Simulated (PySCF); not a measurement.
**Diatomics of Al with the sixth-period p block**

CCSD(T) with double-zeta basis sets in PySCF, for the lowest determinant that a PBE0 search found; no spin–orbit coupling. De refers to high-spin ground-configuration atoms.

```csv
M,basis,"reference, frozen orbitals",state (unpaired electrons),Re (Å),ωe (cm⁻¹),De (eV)
Tl,def2-SVP,"UHF, 9","triplet (σ ↑, π ↑)",2.918,188,1.10
Pb,def2-SVP,"UHF, 9","quartet (σ ↑, π ↑↑)",2.735,246,1.85
Bi,def2-SVP,"UHF, 9",triplet (π ↑↑),2.848,231,1.34
At,def2-SVP,"RHF, 9",singlet (closed shell),2.648,295,3.43
```

The shortest bond is that of AlAt (2.648 Å), the longest that of AlTl (2.918 Å). AlAt is bound most strongly (3.43 eV) and AlTl least (1.10 eV).

The state changes along the series, so neighbouring rows are not always alike in their bonding.

Correlated steps freeze 9 core orbitals. Correlated levels converge slowly with the basis: in double zeta they bind strong bonds too weakly, by up to about 1 eV, and carry superposition errors of some tenths. These are scalar-relativistic numbers at best; spin–orbit coupling would shift them, the dissociation energy most. Where the molecule has an RHF reference, its open-shell atoms are computed with UHF. States were picked by a PBE0 search and need not be the measured ground states.
